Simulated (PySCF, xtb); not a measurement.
C3H5ClOSi, SMILES Cl[Si@@H]1C=COC1.

GFN2-xTB run with xtb 6.7.1 at its own geometry gives an orbital gap of 4.18 eV and a dipole moment of 1.40 D.

Coordinates come from a r2SCAN-D4/def2-SVP optimisation. The structure was generated by enumeration; whether it is a known compound was not checked. The values are those of a single conformer.

Problem. What does PySCF with PBE/def2-TZVP give? (Estimate from the structure and the level; the computed values follow.)

Solution. gap 4.56 eV (levels -5.93 and -1.38 eV), dipole 1.56 D.
